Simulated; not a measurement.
The gradient vanishes at this geometry of ReH3 (point group Cs).

```xyz
4

Re    -0.0708     0.0794     0.5167
H      1.4133    -0.1690    -0.1292
H     -0.7983     1.3920    -0.1640
H     -0.5442    -1.3024    -0.2234
```
Charge 0, spin multiplicity 1.

Problem. A frequency calculation with PBE/def2-TZVP with def2 ECPs, unrestricted follows. What does it show?

Solution. Minimum. Harmonic wavenumbers (cm⁻¹): 339, 601, 724, 2084, 2099, 2131. At this level the state lies 31.90 kJ/mol above the end found at multiplicity 3.  With <S²> = 1.00, this M_S = 0 solution mixes singlet and triplet and is not a pure singlet. Spin–orbit coupling is left out, which matters for heavy atoms.
